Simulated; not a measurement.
Molecule: chloro(2-methylpropyl)silane, C₄H₁₁ClSi, net charge 0, singlet state. SMILES: CC(C)C[SiH2]Cl
Geometry from a B3LYP-D3(BJ)/def2-TZVP optimisation:
```xyz
17

C     -2.0460     0.6285    -0.4739
C     -1.3294    -0.6487    -0.0352
C     -2.3347    -1.7047     0.4266
C     -0.2901    -0.3764     1.0660
Si     1.1027     0.7992     0.6489
Cl     1.9803     0.2274    -1.1454
H     -2.7965     0.4098    -1.2354
H     -1.3550     1.3612    -0.8940
H     -2.5560     1.0976     0.3723
H     -0.7955    -1.0493    -0.9025
H     -1.8327    -2.6310     0.7130
H     -2.8996    -1.3487     1.2926
H     -3.0496    -1.9394    -0.3649
H     -0.7907     0.0262     1.9566
H      0.1699    -1.3190     1.3798
H      2.1521     0.7502     1.6894
H      0.6518     2.1959     0.4790
```
Charge 0, spin multiplicity 1.

Quantity: vertical ionisation energy (to the doublet state of charge +1; each state is the SCF solution reached for its spin), in eV. Cores are frozen in the correlated levels unless marked. Open shells are spin-unrestricted. Spin-orbit coupling is left out. Non-relativistic. 

| level | program | vertical ionisation energy (eV) |
|---|---|---|
| HF/aug-cc-pV(T+d)Z | unnamed code | 10.10 |
| SVWN5/def2-TZVPD | unnamed code | 9.89 |
| B3LYP/def2-TZVPD | unnamed code | 10.18 |
| PBE0/def2-TZVPD | unnamed code | 10.21 |
| BHLYP/def2-TZVPD | unnamed code | 10.50 |
| wB97X-V/def2-TZVPD | unnamed code | 10.60 |
| B2PLYP/def2-TZVPD | unnamed code | 10.35 |
| RI-MP2/aug-cc-pV(T+d)Z | unnamed code | 10.86 |
| SCS-MP2/aug-cc-pV(D+d)Z | unnamed code | 10.77 |
